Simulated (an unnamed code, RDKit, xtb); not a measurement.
Species: CH3ClF2Si (charge 0, singlet). SMILES: C[Si](F)(F)Cl

Atoms: C1, Si2, F3, F4, Cl5, H6, H7, H8. Bonds: C1-Si2, C1-H6, C1-H7, C1-H8, Si2-F3, Si2-F4, Si2-Cl5.

Optimised bond lengths (Å) and angles (degrees) at several levels: GFN-FF with xtb; MMFF94 with RDKit; UFF with RDKit; GFN2-xTB with xtb; B3LYP-D3(BJ)/def2-TZVP with the unnamed code.

| coordinate | GFN-FF | MMFF94 | UFF | GFN2-xTB | B3LYP-D3(BJ)/def2-TZVP |
|---|---|---|---|---|---|
| C1-Si2 | 1.864 | 1.839 | 1.867 | 1.880 | 1.837 |
| C1-H6 | 1.085 | 1.094 | 1.109 | 1.086 | 1.091 |
| C1-H8 | 1.085 | 1.094 | 1.109 | 1.087 | 1.092 |
| Si2-F3 | 1.596 | 1.602 | 1.686 | 1.601 | 1.588 |
| Si2-Cl5 | 2.087 | 2.047 | 2.094 | 1.986 | 2.040 |
| Si2-C1-H6 | 110.2 | 111.4 | 109.5 | 111.6 | 110.5 |
| Si2-C1-H8 | 109.5 | 111.2 | 109.5 | 110.6 | 110.2 |
| H6-C1-H7 | 109.1 | 107.6 | 109.5 | 107.5 | 108.4 |
| H6-C1-H8 | 108.9 | 107.5 | 109.5 | 107.6 | 108.6 |
| C1-Si2-F3 | 110.1 | 109.2 | 109.5 | 110.4 | 110.9 |
